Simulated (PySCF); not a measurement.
## Spinor energies of Pu⁷⁵⁺ (plutonium, charge +75)

Start: [Ar] 3d1; 3d3/2 filled at m_j = +3/2. Calculated with PySCF 2.14 in an uncontracted even-tempered set (15 s from 29 bohr⁻², ratio 2.8; 13 p from 38 bohr⁻², ratio 2.8; 8 d from 38 bohr⁻², ratio 2.8; 3 f from 120 bohr⁻², ratio 3): generalised Hartree-Fock with the X2C-1e Hamiltonian and a Gaussian nucleus; one run each with spin-orbit coupling (SO) switched off, then screened by Boettger's factors.

| spinor shell | electrons | ε, spin-free (eV) | ε, screened SO (eV) | weight of nominal j (screened SO) | rms radius, screened SO (bohr) |
| --- | --- | --- | --- | --- | --- |
| 1s1/2 | 2 | -129055.1 | -128965.9 | 1.000 | 0.0148 |
| 2s1/2 | 2 | -29571.9 | -29542.8 | 1.000 | 0.0594 |
| 2p1/2 | 2 | -25559.4 | -28763.6 | 1.000 | 0.0496 |
| 2p3/2 | 4 | -25559.4 | -24433.4 | 1.000 | 0.0591 |
| 3s1/2 | 2 | -11520.5 | -11511.5 | 1.000 | 0.147 |
| 3p1/2 | 2 | -10356.3 | -11203.7 | 1.000 | 0.138 |
| 3p3/2 | 4 | -10356.3 | -10048.8 | 1.000 | 0.155 |
| 3d3/2 | 1 | -9571.5 | -9712.7 | 1.000 | 0.131 |

| quantity | spin-free | screened SO |
| --- | --- | --- |
| E (hartree) | -22723.92280 | -22823.19918 |
| M_J | 3/2 | 3/2 |
| ⟨J²⟩ | 3.987 | 3.750 |
| ⟨L²⟩ | 6.000 | 6.176 |
| ⟨S²⟩ | 0.750 | 0.926 |

Each row is a mean over spinors that exchange with the open shell spreads.

Breit and QED terms are absent; they matter most for the inner s and p1/2 levels.

Densities and radii are taken from the X2C orbitals without a picture-change correction, which distorts them close to the nucleus.

Without spin-orbit coupling the j labels of p, d and f shells carry no meaning; the spin-free column gives the mean over the occupied spinors of each nl shell, and its ⟨J²⟩ belongs to a mixture of degenerate components.
